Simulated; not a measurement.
Values are calculated unless marked as measured or tabulated.
Fr4+, 83 electrons, occupied as [Hg] 6p3 (the NIST ground configuration).

Level of theory: Dirac Kohn-Sham, HCTH/407, spin-unpolarised, spherical densities, finite nucleus; open shells are shared between the two j in proportion to 2j + 1; Fermi nuclear charge, rms radius 5.6951 fm (a radial shooting solver on a logarithmic mesh with Libxc functionals).

Energy parts (eV):
total: -661991.13
kinetic: 787912.49
electron-nucleus: -1685643.13
Hartree: 247848.12
exchange-correlation: -12108.61

Orbitals (lengths in bohr, moments of r in powers of bohr; r(max) is where P^2 peaks; r(90%) holds 90 % of the orbital's charge):
orbital  occ.  eigenvalue (eV)    r(max)  r(90%)       <r^4>  small-component weight
1s1/2       2        -101119.6  0.008958  0.0273   2.631e-07                1.12e-01
2s1/2       2        -18529.86   0.05279  0.0969  0.00003666                2.61e-02
2p1/2       2        -17853.56   0.03815  0.0843  0.00002125                2.62e-02
2p3/2       4        -14945.31   0.04646  0.0969  0.00003691                2.26e-02
3s1/2       2        -4604.561    0.1486   0.236    0.001310                8.87e-03
3p1/2       2        -4294.209    0.1379   0.227    0.001121                8.83e-03
3p3/2       4        -3633.914    0.1546   0.251    0.001678                7.78e-03
3d3/2       4        -3126.901    0.1194   0.226    0.001078                7.68e-03
3d5/2       6        -2989.026    0.1238   0.232    0.001214                7.41e-03
4s1/2       2        -1146.387    0.3321   0.502     0.02752                3.14e-03
4p1/2       2        -1008.381    0.3286   0.507     0.02842                3.05e-03
4p3/2       4        -840.9934    0.3615   0.556     0.04141                2.64e-03
4d3/2       4        -616.7456    0.3505   0.571     0.04525                2.44e-03
4d5/2       6        -585.5229    0.3603   0.586     0.05041                2.34e-03
4f5/2       6        -291.7821    0.3114   0.616     0.06172                1.99e-03
4f7/2       8        -284.1000    0.3157   0.624     0.06519                1.95e-03
5s1/2       2        -262.8383    0.7043    1.06      0.5575                9.38e-04
5p1/2       2        -211.9027    0.7300    1.12      0.6987                8.49e-04
5p3/2       4        -175.7892    0.8028    1.24       1.038                7.17e-04
5d3/2       4        -101.7471    0.8893    1.47       2.037                5.35e-04
5d5/2       6         -96.6494    0.9148    1.52       2.301                5.07e-04
5f5/2       0         -27.6943     1.402    2.94       30.56                1.68e-04
5f7/2       0         -27.3272     1.430    2.98       32.47                1.62e-04
6s1/2       2         -66.2371     1.546    2.37       13.78                2.19e-04
6p1/2       1         -52.0904     1.700    2.66       21.67                1.77e-04
6p3/2       2         -45.9982     1.877    2.93       31.73                1.48e-04
7s1/2       0         -26.7763     3.326    4.71       220.8                6.58e-05

The highest occupied level is 6p3/2 at -45.998 eV. Summed over all electrons, <r^2> = 43.64 bohr^2, which gives a Langevin (diamagnetic) susceptibility term of -34.6 x 10^-6 cm^3/mol. The electron density at the nucleus is 4.083e+06 e/bohr^3.

Time and hardware: the run behind this took 0.25 s (wall time) on one thread (processor not recorded).
